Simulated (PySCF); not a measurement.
From results back to the method.

Species: AlMe2(fmdMe), C5H13AlN2.
Z-matrix (Å and degrees, PBE0-D3(BJ)/def2-SVP geometry), rows numbered from 1:
```
Al
C   1  1.9646
H   2  1.1025  1  112.28
H   2  1.1037  1  111.81  3  -120.70
H   2  1.1040  1  111.50  3   120.33
C   1  1.9647  2  121.38  3   174.95
H   6  1.1025  1  112.57  2   173.39
H   6  1.1037  1  111.93  2    52.39
H   6  1.1042  1  111.20  2   -66.39
N   1  1.9711  2  114.14  3    33.06
C  10  1.4300  1  147.23  2    74.51
C  10  1.3180  1   88.84  2  -107.26
N  12  1.3175 10  114.14  1     0.29
C  13  1.4301  1  147.38  2   -72.35
H  11  1.1035 10  111.41  1   -61.29
H  11  1.1041 10  111.60  1   178.43
H  11  1.1035 10  111.39  1    58.21
H  12  1.1075 10  122.92  1  -179.65
H  14  1.1035 13  111.40  1   -59.62
H  14  1.1040 13  111.59  1  -179.87
H  14  1.1035 13  111.39  1    59.86
```

The closed-shell ground state was solved 3 times with PySCF (density fitting, gas phase), always in the pcSseg-1 (pcSseg-2 on Al) basis (227 functions), with these functionals: B3LYP, PBE and PBE0.

```
row  total energy (Eh)  HOMO (eV)  LUMO (eV)  dipole (D)
  P          -550.3713      -6.07       0.04        3.18
  Q          -549.7929      -5.09      -0.70        2.95
  R          -549.8501      -6.28       0.28        3.20
```

Question: Which functional belongs to which row?

Answer: P = B3LYP, Q = PBE, R = PBE0. By rising HOMO–LUMO gap: PBE (GGA) 4.39 eV; B3LYP (global hybrid, 20 % exact exchange) 6.11 eV; PBE0 (global hybrid, 25 % exact exchange) 6.56 eV. Total energies of different functionals aren't bounds to one another; each is stationary for its own functional.

One conformer stands for the species.

Wall times with 21 atoms in the input: B3LYP/pcSseg-1 Al:pcSseg-2 NMR shielding, 33 s; PBE0/pcSseg-1 Al:pcSseg-2 NMR shielding, 42 s; PBE/pcSseg-1 Al:pcSseg-2 NMR shielding, 45 s. They ran on 2 threads of Intel Xeon Platinum 8259CL. Each time covers all that its run computed. The hosts were shared, so the times are rough.
